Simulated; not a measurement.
Consider the ligand exchange at a B–O bond: `BOC#N` + `OC(O)O` → `BOC(O)O` + `N#CO`.

Computed with an electronic-structure code on PBE0-D4/def2-TZVP structures; ΔE is electronic, products minus reactants. CCSD(T)/CBS adds triple-zeta CCSD(T) − MP2 to the extrapolated MP2 energy (def2 sets, frozen cores). This one scheme is used for every species. Functionals use def2-TZVPP. Each species was taken in one conformer, which may not be the lowest.

Q: Is it downhill or uphill in electronic energy at CCSD(T)/CBS, and by how much? (Estimate.)

A: The calculation gave: Downhill: ΔE = -11.7 kJ/mol.

Q: What do these levels give: PBE-D4, r2SCAN, CCSD/def2-TZVPP, CCSD(T)/def2-TZVPP, SCS-MP2/def2-QZVPP, HF/CBS(def2)? (An estimate is asked.)

A: Computed: PBE-D4 -18.0, r2SCAN -15.9, CCSD/def2-TZVPP -11.6, CCSD(T)/def2-TZVPP -13.2, SCS-MP2/def2-QZVPP -10.3, HF/CBS(def2) -5.0 kJ/mol.

Largest T1 diagnostic among the species: 0.016.

In def2-TZVPP, CCSD(T) changes the Hartree–Fock value by −7.9 kJ/mol (the triples alone add −1.6 kJ/mol) and MP2 changes it by −7.4 kJ/mol.

Wall times of runs on species here: PBE0-D4/def2-TZVP vibrational analysis (3 runs), 22 to 61 s each. They ran on 2 threads of various AMD EPYC and Arm Neoverse processors. Shared hosts; development build.
